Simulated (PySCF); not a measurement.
The aim was a calculation of C3HF6 (SMILES FC(F)(F)[CH]C(F)(F)F), doublet, at a GFN2-xTB geometry with PySCF with MP2/STO-3G.

PySCF was given this input:
```python
from pyscf import gto, scf, mp

mol = gto.Mole()
mol.atom = '''
    F     1.774605   -0.135742   -1.126568
    C     1.291121    0.065209    0.115550
    F     2.266916   -0.278733    0.961122
    F     1.093937    1.378715    0.241571
    C     0.062044   -0.733783    0.363848
    C    -1.277949   -0.227496   -0.034558
    F    -1.259258    0.441479   -1.189688
    F    -1.791053    0.610032    0.888090
    F    -2.151358   -1.229863   -0.164238
    H     0.144610   -1.696563    0.838352
'''
mol.basis = 'sto-3g'
mol.charge = 0
mol.spin = 1
mol.verbose = 4
mol.unit = 'Bohr'
mol.build()

mf = scf.UHF(mol)
mf.kernel()

pt = mp.MP2(mf)
pt.kernel()
print('E(MP2) = %.10f' % pt.e_tot)
mf.analyze()
```

Output, abridged:

```
PySCF version 2.14.0

[INPUT] verbose = 4
[INPUT] num. atoms = 10
[INPUT] num. electrons = 73
[INPUT] charge = 0
[INPUT] spin (= nelec alpha-beta = 2S) = 1
[INPUT] symmetry False subgroup None
[INPUT] Mole.unit = Bohr
[INPUT] Symbol           X                Y                Z      unit          X                Y                Z       unit  Magmom
[...]
nuclear repulsion = 992.947825339215
number of shells = 28
number of NR pGTOs = 138
number of NR cGTOs = 46
basis = sto-3g
ecp = {}

******** <class 'pyscf.scf.uhf.UHF'> ********
method = UHF
initial guess = minao
damping factor = 0
level_shift factor = 0
DIIS = <class 'pyscf.scf.diis.CDIIS'>
diis_start_cycle = 1
diis_space = 8
diis_damp = 0
SCF conv_tol = 1e-09
SCF conv_tol_grad = None
SCF max_cycles = 50
direct_scf = True
direct_scf_tol = 1e-13
number electrons alpha = 37  beta = 36
Set gradient conv threshold to 3.16228e-05
init E= -734.803455796972

cycle= 1 E= -679.649241159336  delta_E= 55.2  |g|= 0.363  |ddm|= 8.84
cycle= 2 E= -679.683969310497  delta_E= -0.0347  |g|= 0.0364  |ddm|= 1.36
cycle= 3 E= -679.684635759796  delta_E= -0.000666  |g|= 0.00831  |ddm|= 0.149
cycle= 4 E= -679.684731987124  delta_E= -9.62e-05  |g|= 0.00407  |ddm|= 0.0401
cycle= 5 E= -679.68478612186  delta_E= -5.41e-05  |g|= 0.00254  |ddm|= 0.0331
cycle= 6 E= -679.684826561423  delta_E= -4.04e-05  |g|= 0.00137  |ddm|= 0.0405
cycle= 7 E= -679.684841414501  delta_E= -1.49e-05  |g|= 0.000228  |ddm|= 0.0382
cycle= 8 E= -679.684841662536  delta_E= -2.48e-07  |g|= 4.09e-05  |ddm|= 0.00461
cycle= 9 E= -679.684841667028  delta_E= -4.49e-09  |g|= 8.56e-06  |ddm|= 0.000589
cycle= 10 E= -679.684841667174  delta_E= -1.46e-10  |g|= 3.68e-06  |ddm|= 5.49e-05
Extra cycle  E= -679.684841667198  delta_E= -2.34e-11  |g|= 2.38e-06  |ddm|= 1.6e-05
converged SCF energy = -679.684841667198  <S^2> = 0.75167841  2S+1 = 2.0016777

******** <class 'pyscf.mp.ump2.UMP2'> ********
nocc = (np.int64(37), np.int64(36)), nmo = (46, 46)
E(UMP2) = -679.778421536717  E_corr = -0.0935798695193772
E(SCS-UMP2) = -679.776468272507  E_corr = -0.0916266053090986
E_corr(same-spin) = -0.023849120900947
E_corr(oppo-spin) = -0.0697307486184303
E(MP2) = -679.7784215367
**** SCF Summaries ****
Total Energy =                        -679.684841667197816
Nuclear Repulsion Energy =             992.947825339214887
One-electron Energy =                -2892.498697707924293
Two-electron Energy =                 1219.866030701511590
[...]
spin_pop of  2 F 2s        0.00218
spin_pop of  2 F 2px       0.01985
spin_pop of  2 F 2py      -0.00031
spin_pop of  2 F 2pz       0.02212
spin_pop of  3 F 1s       -0.00000
spin_pop of  3 F 2s        0.00064
spin_pop of  3 F 2px       0.02156
spin_pop of  3 F 2py       0.00278
spin_pop of  3 F 2pz       0.01085
spin_pop of  4 C 1s        0.00000
spin_pop of  4 C 2s        0.02410
spin_pop of  4 C 2px       0.00956
spin_pop of  4 C 2py       0.12121
spin_pop of  4 C 2pz       0.50292
spin_pop of  5 C 1s        0.00000
spin_pop of  5 C 2s       -0.00175
spin_pop of  5 C 2px      -0.00386
spin_pop of  5 C 2py      -0.00112
spin_pop of  5 C 2pz      -0.00198
spin_pop of  6 F 1s       -0.00000
spin_pop of  6 F 2s        0.00091
spin_pop of  6 F 2px       0.03052
spin_pop of  6 F 2py       0.01088
spin_pop of  6 F 2pz       0.00046
spin_pop of  7 F 1s       -0.00000
spin_pop of  7 F 2s        0.00470
spin_pop of  7 F 2px       0.06001
spin_pop of  7 F 2py       0.00848
spin_pop of  7 F 2pz       0.03607
spin_pop of  8 F 1s        0.00000
spin_pop of  8 F 2s        0.00195
spin_pop of  8 F 2px       0.01980
spin_pop of  8 F 2py       0.01070
spin_pop of  8 F 2pz       0.00738
spin_pop of  9 H 1s       -0.02301
 ** Mulliken Spin Density (per atom)  **
spin density of  0 F =      0.11133
spin density of  1 C =     -0.00893
spin density of  2 F =      0.04384
spin density of  3 F =      0.03583
spin density of  4 C =      0.65779
spin density of  5 C =     -0.00871
spin density of  6 F =      0.04277
spin density of  7 F =      0.10927
spin density of  8 F =      0.03983
spin density of  9 H =     -0.02301
 ** Mulliken pop alpha/beta on meta-lowdin orthogonal AOs **
 ** Mulliken pop       alpha | beta **
In total            37.00000 | 36.00000
 ** Mulliken atomic charges   ( Nelec_alpha | Nelec_beta ) **
charge of  0F =     -0.07806  (     4.59469      4.48336 )
charge of  1C =      0.48348  (     2.75379      2.76273 )
charge of  2F =     -0.10391  (     4.57388      4.53003 )
charge of  3F =     -0.12180  (     4.57882      4.54299 )
charge of  4C =     -0.53739  (     3.59759      2.93980 )
charge of  5C =      0.48389  (     2.75370      2.76241 )
charge of  6F =     -0.11822  (     4.58049      4.53772 )
charge of  7F =     -0.07957  (     4.59442      4.48515 )
charge of  8F =     -0.10635  (     4.57309      4.53326 )
charge of  9H =      0.17792  (     0.39954      0.42254 )
Dipole moment(X, Y, Z, Debye): -0.01127,  0.21584, -0.11734
```

**Question.** Find the mistake and give the fix.

**Answer.** unit='Bohr' was typed over coordinates in ångström. The run ends without an error, but with the wrong result: -679.77842 Eh against -701.21057 Eh for the correct input (21.43 Eh). Signs: nuclear repulsion 992.95 Eh in place of 525.45 Eh; <S^2> 0.75 in place of 0.76; MP2 correlation energy -0.0936 Eh in place of -0.2178 Eh. Mend: drop the unit.
```diff
 mol.spin = 1
-mol.unit = 'Bohr'
 mol.build()
```
